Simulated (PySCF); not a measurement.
Species: N-methylvaleramide, C6H13NO.
Cartesian coordinates in Å at the PBE0-D3(BJ)/def2-SVP level; atoms count from 1:
```
atom  x, y, z in Å
C1    -3.4858    0.3755    0.3457
C2    -2.2699   -0.5310    0.2423
C3    -0.9526    0.2241    0.3392
C4     0.2652   -0.6762    0.2469
C5     1.5701    0.0671    0.4783
O6     1.6131    1.1863    0.9514
N7     2.6872   -0.6317    0.1321
C8     4.0142   -0.1149    0.3253
H9    -3.4967    1.1217   -0.4650
H10   -3.4882    0.9286    1.2986
H11   -4.4258   -0.1939    0.2873
H12   -2.3096   -1.2963    1.0384
H13   -2.3047   -1.0911   -0.7097
H14   -0.8998    0.9893   -0.4541
H15   -0.9001    0.7858    1.2858
H16    0.3037   -1.1898   -0.7301
H17    0.2019   -1.4788    1.0049
H18    2.5720   -1.5580   -0.2550
H19    4.5969   -0.7280    1.0329
H20    3.9108    0.8964    0.7404
H21    4.5714   -0.0518   -0.6238
```

Linear response at B3LYP/def2-SVPD (PySCF, frozen core in the response, non-relativistic).

Static isotropic polarisability: 88.13 au (13.06 Å³), principal values 69.7, 82.7, 111.9 au.

**Question.** What is the polarisability at 1064 nm and at the sodium D line?

**Answer.** 88.79 au at 1064 nm (+0.7 %), 90.34 au at 589.3 nm (+2.5 %). The rise at 589.3 nm is 3.35 times that at 1064 nm; a pure ω² law gives 3.26. The lowest singlet lies at 216 nm, shorter than both wavelengths.

**Question.** What is the isotropic C6 coefficient between two such molecules, C6 = (3/π)∫α(iω)² dω?

**Answer.** 3383 au (Eh·bohr⁶) by a ten-point quadrature over imaginary frequencies, which is 2020 eV·Å⁶ or 195 J·nm⁶/mol.

**Question.** Which effective excitation energy ω̄ makes London's formula C6 = (3/4)α²ω̄ exact here?

**Answer.** ω̄ = 4·C6/(3α²) = 0.581 Eh = 15.8 eV. A one-pole form α(ω) = α/(1 − ω²/ω̄²) fitted to the 1064 nm value gives 13.5 eV.

**Question.** The lowest 6 singlets have (eV, f): 5.75, 0.000; 6.28, 0.000; 6.39, 0.006; 6.96, 0.116; 7.12, 0.019; 7.20, 0.007. What share of the static polarisability do they carry in the sum over states α = Σ f/ω²?

**Answer.** 2.26 au, 2.6 % of α; the largest term, 1.77 au, is that of the state at 6.96 eV. Their oscillator strengths add up to 0.15. Higher states carry the rest.

**Question.** How many electrons N does the Slater–Kirkwood formula C6 = (3/4)·√N·α^(3/2) need to give this C6?

**Answer.** N = (4·C6/3)²/α³ = 29.7; the species has 64 electrons in all.

**Question.** What molar refraction at the D line follows from R = (4π/3)·N_A·α′, with α′ the polarisability volume?

**Answer.** α′ = 13.39 Å³ gives R = 33.77 cm³/mol, for isolated, non-vibrating species.

One conformer stands for the species.

Timing: the TDDFT B3LYP/def2-SVPD run behind this (21 atoms in its input) took 86 s of wall time on one thread (processor not recorded).
